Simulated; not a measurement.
Consider the hydrogenolysis of a C–C bond: `BN(C)CC=C` + H₂ → `BN(C)C` + ethylene.

Calculated with an electronic-structure code (gas phase, PBE0-D4/def2-TZVP geometries, no zero-point term in ΔE). CCSD(T)/CBS adds triple-zeta CCSD(T) − MP2 to the extrapolated MP2 energy (def2 sets, frozen cores). This one scheme is used for every species. Functionals use def2-TZVPP. HSE06 is defined as in plane-wave codes. Each species was taken in one conformer, which may not be the lowest.

(1) Is it downhill or uphill in electronic energy at CCSD(T)/CBS, and by how much? (Estimate.)

(2) What do these levels give: r2SCAN-D4, HSE06-D4, ωB97M-V, PBE-QIDH, HF/def2-SVP, SCS-MP2/def2-TZVPP? (Estimate.)

Largest T1 diagnostic among the species: 0.012.

Answers

(1) The calculation gave: Downhill: ΔE = -45.7 kJ/mol.

(2) Computed: r2SCAN-D4 -44.2, HSE06-D4 -45.8, ωB97M-V -46.4, PBE-QIDH -47.8, HF/def2-SVP -73.7, SCS-MP2/def2-TZVPP -46.9 kJ/mol.

In def2-TZVPP, CCSD(T) changes the Hartree–Fock value by +28.8 kJ/mol (the triples alone add +5.7 kJ/mol) and MP2 changes it by +35.6 kJ/mol. The D4 term adds +15.4 kJ/mol with B3LYP and +8.8 kJ/mol with PBE0; it sums over pairs of atoms, weighted by their polarisabilities, and B3LYP, whose exchange is more repulsive, gets the larger term. Leaving LDA and LC-ωPBE aside and taking each functional with its dispersion term where it has one, the values, not all of them listed here, spread over 19.7 kJ/mol, from B2PLYP to revPBE-D4. LDA lies +17.9 kJ/mol from PBE without D4.

B3LYP here is the variant with VWN-RPA as its local correlation; programs differ in this.

Wall-clock times of runs on species here (2 to 16 atoms): revPBE-D4/def2-TZVPP single point (4 runs), 0.1 to 4.9 s each; PBE-D4/def2-TZVPP single point (4 runs), 0.1 to 6.5 s each; wB97M-V/def2-TZVPP single point (4 runs), 0.15 to 23 s each; PBE0-D4/def2-TZVP vibrational analysis (4 runs), 0.15 s to 5.9 min each. They ran on 2 to 4 threads of AMD EPYC 7R13 or Arm Neoverse V1 (where recorded). Some hosts were shared, so the times are rough. The program was a development build.
